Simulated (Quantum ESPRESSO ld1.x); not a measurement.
Neutral actinium, 89 electrons, occupied as [Rn] 6d1 7s2. Calculated with ld1.x of Quantum ESPRESSO 7.5: Dirac Kohn-Sham, LDA (Slater exchange, VWN5 correlation), spin-unpolarised, spherical densities, point nucleus; open shells fill j = l - 1/2 first.

Normalised radial functions P(r) = r R(r) (large component), r in bohr:

r,5d5/2,6p3/2,6d5/2
0.002044,0.0001,0.0037,0.0000
0.003304,0.0004,0.0087,0.0001
0.005339,0.0014,0.0196,0.0003
0.008629,0.0052,0.0416,0.0013
0.01394,0.0180,0.0800,0.0044
0.02254,0.0575,0.1284,0.0140
0.03671,0.1599,0.1427,0.0388
0.05933,0.3380,0.0363,0.0820
0.09588,0.4436,-0.1664,0.1070
0.155,0.0945,-0.1217,0.0209
0.2504,-0.5708,0.2473,-0.1387
0.4079,-0.2726,0.0489,-0.0522
0.6593,0.9074,-0.4342,0.2229
1.065,1.0501,0.1674,0.0984
1.722,0.3560,0.8187,-0.3605
2.783,0.0350,0.5040,-0.5611
4.533,0.0006,0.0958,-0.4021
7.326,0.0000,0.0046,-0.1551
11.84,0.0000,0.0000,-0.0249

5d5/2: eigenvalue -77.075 eV, 2 radial nodes at r = 0.166, 0.458 bohr, <r> = 0.975 bohr, 90 % of the charge inside 1.43 bohr. 6p3/2: eigenvalue -18.368 eV, 4 radial nodes at r = 0.0649, 0.183, 0.424, 0.980 bohr, <r> = 2.05 bohr, 90 % of the charge inside 2.97 bohr. 6d5/2 (empty): eigenvalue -2.155 eV, 3 radial nodes at r = 0.165, 0.445, 1.19 bohr, <r> = 3.66 bohr, 90 % of the charge inside 5.78 bohr.

The run behind this needed 0.91 s on one thread (processor not recorded).
